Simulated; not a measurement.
Correlation energies from several functionals, in hartree. Species: B4+ 1s1; Sr [Kr] 5s2; Bh [Rn] 5f14 6d5 7s2. All-electron calculation, non-relativistic Kohn-Sham, PBE, spin-polarised, spherical densities, point nucleus. Program: a radial shooting solver on a logarithmic mesh with Libxc functionals. Every spin shell is full or empty, so the densities are truly spherical. Functionals are evaluated on that one density, not self-consistently.

functional         B4+       Sr       Bh
PW92         -0.040547  -3.4411  -11.543
PBE         -0.0061881  -1.8487  -6.9788
PBEsol      -0.0086896  -2.1136  -7.7625
P86          0.0041538  -2.1122  -7.8097
PW91        -0.0083052  -2.0057  -7.4601
OP (B88)             0  -1.7662  -5.8187
revTPSS              0  -1.8827  -7.0227
B95                  0  -2.2314  -8.7275

Timing: 3 timed runs behind this took 0.05 to 0.33 s of wall time each, on one thread (processor not recorded).
